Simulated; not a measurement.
Results of a calculation; reference values are marked as such.
No III, configuration [Rn] 5f13 7p1 (not the ground configuration). Level of theory: Dirac Kohn-Sham, PBEsol, spin-unpolarised, spherical densities, point nucleus; open shells fill j = l - 1/2 first (a radial shooting solver on a logarithmic mesh with Libxc functionals).

Spin-orbit splittings of the eigenvalues, e(l+1/2) - e(l-1/2), with zeta = 2 splitting/(2l+1) and mean radii in bohr:

| shell | occ. | splitting (eV) | zeta (eV) | <r> j=l-1/2 | <r> j=l+1/2 |
|---|---|---|---|---|---|
| 2p | 6 | 6496 | 4331 | 0.03803 | 0.04975 |
| 3p | 6 | 1537 | 1025 | 0.1168 | 0.1378 |
| 3d | 10 | 289.9 | 116.0 | 0.1180 | 0.1240 |
| 4p | 6 | 421.1 | 280.8 | 0.2665 | 0.3061 |
| 4d | 10 | 73.66 | 29.46 | 0.2992 | 0.3104 |
| 4f | 14 | 20.71 | 5.916 | 0.2921 | 0.2974 |
| 5p | 6 | 111.2 | 74.16 | 0.5607 | 0.6435 |
| 5d | 10 | 16.30 | 6.521 | 0.6998 | 0.7277 |
| 5f | 13 | 2.457 | 0.7021 | 0.9972 | 1.030 |
| 6p | 6 | 17.65 | 11.76 | 1.322 | 1.587 |
| 7p | 1 | 2.121 | 1.414 | 3.570 | 4.119 |

Run time: the run behind this took 0.27 s on one thread (processor not recorded).
